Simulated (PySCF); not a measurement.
Finite-field polarisability of Po⁺ (polonium, charge +1)

[Xe] 4f14 5d10 6s2 6p3, high-spin 4S determinant. All numbers are calculated (PySCF 2.14, a scalar-relativistic core potential, in aug-cc-pVTZ-PP with ECP60MDF (6s5p4d2f, 55 functions)). Frozen: 5s2 5p6 5d10. Energy changes in a uniform field (μhartree):

| axis | F (au) | HF | MP2 | CCSD | CCSD(T) |
| --- | --- | --- | --- | --- | --- |
| x | 0.0028 | -98.957 | -99.503 | -99.715 | -99.802 |
| x | 0.0056 | -395.958 | -398.142 | -398.990 | -399.338 |

(1) Derive α along x at CCSD(T) from the two fields.

(2) And the mean polarisability at each level?

Spin-orbit coupling is strong in this species (close to jj coupling), so the high-spin LS determinant is a model state, not a physical level.

## Answers

(1) With ΔE = −αF²/2 − γF⁴/24, α = −(16 ΔE(F) − ΔE(2F))/(6F²) = 25.46 bohr³.

(2) HF 25.24, MP2 25.38, CCSD 25.43, CCSD(T) 25.46 bohr³.
